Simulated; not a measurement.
Species: Ra IV. Configuration: [Xe] 4f14 5d10 6p5 7p2 (not the ground configuration).

All-electron calculation, scalar-relativistic Kohn-Sham, XLYP, spin-unpolarised, spherical densities, finite nucleus; Fermi nuclear charge, rms radius 5.7211 fm. Program: a radial shooting solver on a logarithmic mesh with Libxc functionals.

Energy parts (eV):
total: -679199.07
kinetic: 784387.30
electron-nucleus: -1704171.76
Hartree: 252478.66
exchange-correlation: -11893.27

Orbitals (lengths in bohr, moments of r in powers of bohr):
| orbital | occ. | eigenvalue (eV) | <1/r> |
|---|---|---|---|
| 1s | 2 | -104175.3 | 113.5 |
| 2s | 2 | -19180.02 | 26.72 |
| 2p | 6 | -16176.37 | 22.83 |
| 3s | 2 | -4787.564 | 9.882 |
| 3p | 6 | -3943.288 | 8.774 |
| 3d | 10 | -3157.962 | 8.181 |
| 4s | 2 | -1204.043 | 4.294 |
| 4p | 6 | -927.6386 | 3.816 |
| 4d | 10 | -631.7386 | 3.444 |
| 4f | 14 | -311.9245 | 3.087 |
| 5s | 2 | -281.1265 | 1.894 |
| 5p | 6 | -198.3299 | 1.638 |
| 5d | 10 | -107.3249 | 1.335 |
| 6p | 5 | -48.3321 | 0.6817 |
| 7p | 2 | -18.4943 | 0.3234 |

The highest occupied level is 7p at -18.494 eV. The density falls to 0.001 e/bohr^3 at r = 5.22 bohr. Summed over all electrons, <r^2> = 77.35 bohr^2, which gives a Langevin (diamagnetic) susceptibility term of -61.3 x 10^-6 cm^3/mol. The electron density at the nucleus is 4.85e+06 e/bohr^3 (large components only).

Time and hardware: the run behind this needed 0.2 s on one thread (processor not recorded).
